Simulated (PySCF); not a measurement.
Isomers of C9H10O, mass 134.073 u with the commonest isotopes. Level of theory: PBE0-D3(BJ)/def2-SVP geometry optimisation, gas phase (PySCF 2.14.0). One conformer each, none proved a minimum here; rigid rotors.

Question: Order these by rotational constant A, smallest first.
A. `[CH3:1][O:2]/[CH:3]=[CH:4]/[c:5]1[cH:6][cH:7][cH:8][cH:9][cH:10]1` with C1–O2–C3–C4 0°, C3–C4–C5–C6 3°
B. `[CH3:1][O:2][c:3]1[cH:4][cH:5][cH:6][c:7]2[c:8]1[CH2:9][CH2:10]2` with C1–O2–C3–C4 0°
C. `[CH3:1][CH2:2][c:3]1[cH:4][cH:5][c:6]([CH:7]=[O:8])[cH:9][cH:10]1` with C1–C2–C3–C4 -84°, C5–C6–C7–O8 1° (4-ethylbenzaldehyde)
D. `[CH2:1]=[CH:2][c:3]1[cH:4][cH:5][c:6]([CH2:7][OH:8])[cH:9][cH:10]1` with C1–C2–C3–C4 178°, C5–C6–C7–O8 -26°, C6–C7–O8–H -59°
E. `[CH3:1][CH2:2][C:3](=[O:4])[c:5]1[cH:6][cH:7][cH:8][cH:9][cH:10]1` with C1–C2–C3–O4 -1°, C2–C3–C5–C6 1° (propiophenone)

Answer: B (2287 MHz), E (3466 MHz), C (3965 MHz), A (4341 MHz), D (4466 MHz).

Question: Order these by rotational constant C, largest first.
A. `[CH3:1][O:2][c:3]1[cH:4][cH:5][cH:6][c:7]2[c:8]1[CH2:9][CH2:10]2` with C1–O2–C3–C4 0°
B. `[CH2:1]=[CH:2][c:3]1[cH:4][cH:5][c:6]([CH2:7][OH:8])[cH:9][cH:10]1` with C1–C2–C3–C4 178°, C5–C6–C7–O8 -26°, C6–C7–O8–H -59°
C. `[CH3:1][CH2:2][C:3](=[O:4])[c:5]1[cH:6][cH:7][cH:8][cH:9][cH:10]1` with C1–C2–C3–O4 -1°, C2–C3–C5–C6 1°
D. `[CH3:1][CH2:2][c:3]1[cH:4][cH:5][c:6]([CH:7]=[O:8])[cH:9][cH:10]1` with C1–C2–C3–C4 -84°, C5–C6–C7–O8 1° (4-ethylbenzaldehyde)
E. `[CH3:1][O:2]/[CH:3]=[CH:4]/[c:5]1[cH:6][cH:7][cH:8][cH:9][cH:10]1` with C1–O2–C3–C4 0°, C3–C4–C5–C6 3°

Answer: A (791.1 MHz), C (653.6 MHz), D (622.2 MHz), B (593.9 MHz), E (545.2 MHz).

Question: Order these by radius of gyration √(Σ m r²/M), smallest first.
A. `[CH3:1][CH2:2][c:3]1[cH:4][cH:5][c:6]([CH:7]=[O:8])[cH:9][cH:10]1` with C1–C2–C3–C4 -84°, C5–C6–C7–O8 1°
B. `[CH3:1][O:2][c:3]1[cH:4][cH:5][cH:6][c:7]2[c:8]1[CH2:9][CH2:10]2` with C1–O2–C3–C4 0°
C. `[CH3:1][CH2:2][C:3](=[O:4])[c:5]1[cH:6][cH:7][cH:8][cH:9][cH:10]1` with C1–C2–C3–O4 -1°, C2–C3–C5–C6 1° (propiophenone)
D. `[CH2:1]=[CH:2][c:3]1[cH:4][cH:5][c:6]([CH2:7][OH:8])[cH:9][cH:10]1` with C1–C2–C3–C4 178°, C5–C6–C7–O8 -26°, C6–C7–O8–H -59°
E. `[CH3:1][O:2]/[CH:3]=[CH:4]/[c:5]1[cH:6][cH:7][cH:8][cH:9][cH:10]1` with C1–O2–C3–C4 0°, C3–C4–C5–C6 3°

Answer: B (2.191 Å), C (2.406 Å), A (2.498 Å), D (2.528 Å), E (2.632 Å).

| SMILES | point group | Ia (u·Å²) | Ib (u·Å²) | Ic (u·Å²) | κ | μa (D) | μb (D) | μc (D) |
| --- | --- | --- | --- | --- | --- | --- | --- | --- |
| C=Cc1ccc(CO)cc1 | C1 | 113.17 | 748.86 | 851.01 | -0.96 | 0.64 | 0.64 | 0.87 |
| COc1cccc2c1CC2 | Cs | 220.96 | 427.54 | 638.81 | -0.48 | 0.99 | 0.23 | 0.01 |
| CCc1ccc(C=O)cc1 | C1 | 127.45 | 732.86 | 812.30 | -0.96 | 3.46 | 1.38 | 0.18 |
| CCC(=O)c1ccccc1 | – | 145.79 | 633.65 | 773.18 | -0.90 | 1.48 | 2.37 | 0.03 |
| CO/C=C/c1ccccc1 | near Cs | 116.42 | 813.88 | 926.91 | -0.96 | 1.00 | 0.90 | 0.04 |

Cost: 5 timed runs behind this (PBE0-D3(BJ)/def2-SVP geometry optimisation; inputs of 20 atoms) took 95 s to 18 min of wall time each (median 2.9 min), on one thread of Arm Neoverse N1 or Intel Xeon Platinum 8559C (where recorded). Some hosts were shared with other jobs, which can slow a run.
